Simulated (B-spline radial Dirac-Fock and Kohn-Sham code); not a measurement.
U: input and output of one calculation

ΔSCF core binding energies without Breit or QED terms, calculated with a radial atomic solver.

Input (task.json):

```json
{"items": [{"Z": 92, "q": 0, "cfg": [[1, 0, 2], [2, 0, 2], [2, 1, 6], [3, 0, 2], [3, 1, 6], [3, 2, 10], [4, 0, 2], [4, 1, 6], [4, 2, 10], [4, 3, 14], [5, 0, 2], [5, 1, 6], [5, 2, 10], [5, 3, 3], [6, 0, 2], [6, 1, 6], [6, 2, 1], [7, 0, 2]], "A": 238, "rrms": 5.8571, "do": "settings", "holes": ["K", "L3", "M5"],
  "settings": [{"rel": "dirac", "method": "hf", "nuc": "fermi", "radius_factor": 1.0, "rmax": 45.0, "h": 0.3, "order": 8, "points": 10, "c_factor": 1.0, "maxit": 60, "damp": 0.5, "ndamp": 3, "tol": 1e-06}]}]}
```

Command: `python xray2_run.py task.json out`

Ground-state iterations:

```
iter   energy (Ha)        error
   1   -28046.20021775  3.65e+00
   2   -28050.26008494  2.77e-01
   3   -28051.96549501  8.49e-02
   4   -28052.15919570  3.33e-02
   5   -28052.19149873  1.20e-02
   6   -28052.19646025  4.54e-03
   7   -28052.19706173  1.67e-03
   8   -28052.19720272  9.31e-04
   9   -28052.19725494  2.16e-04
  10   -28052.19725659  3.12e-05
```

The ground state converged in 10 iterations, with total energy -28052.19726 Ha, virial ratio 1.81829 and highest orbital energy -4.99 eV. ΔSCF binding energies: K (1s) 116333.8 eV, L3 (2p3/2) 17230.7 eV, M5 (3d5/2) 3565.2 eV.
